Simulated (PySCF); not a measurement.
**Polarisability and C₆ of Sg(80+) (seaborgium, charge +80)**

[Ar] 3d8, high-spin 3F determinant. All numbers are calculated (PySCF 2.14, no relativity, point nucleus, in an even-tempered Gaussian basis (16 s from 30 bohr⁻², ratio 2.5; 10 p from 38 bohr⁻², ratio 2.5; 7 d from 38 bohr⁻², ratio 2.5; 4 f from 150 bohr⁻², ratio 2.7; 3 g from 220 bohr⁻², ratio 2.7)). Coupled (time-dependent) response in atomic units; α is the mean over directions.

```csv
method,mean α (bohr³),C₆ (like pair),S(−4)
UHF,0.0005441,1.779e-05,7.394e-07
PBE0,0.0005468,1.775e-05,7.873e-07
```

S(−4) is the Cauchy moment in α(ω) = α(0) + S(−4) ω² + …

Spin-orbit coupling is absent.

α(iu) at PBE0:

```csv
u (hartree),α(iu) (bohr³)
0,0.0005467
8.00,0.0005034
16.0,0.0004246
32.0,0.0003215
48.0,0.0002772
64.0,0.0002539
80.0,0.0002381
120,0.0002086
160,0.0001832
240,0.0001399
400,8.309e-05
```

For an ion, C₆ is the dispersion term alone; charge-induced terms of lower order in 1/R come first.

A non-relativistic calculation at this Z misses sizeable relativistic shifts. Spin-orbit coupling is strong in this species (close to jj coupling), so the high-spin LS determinant is a model state, not a physical level.
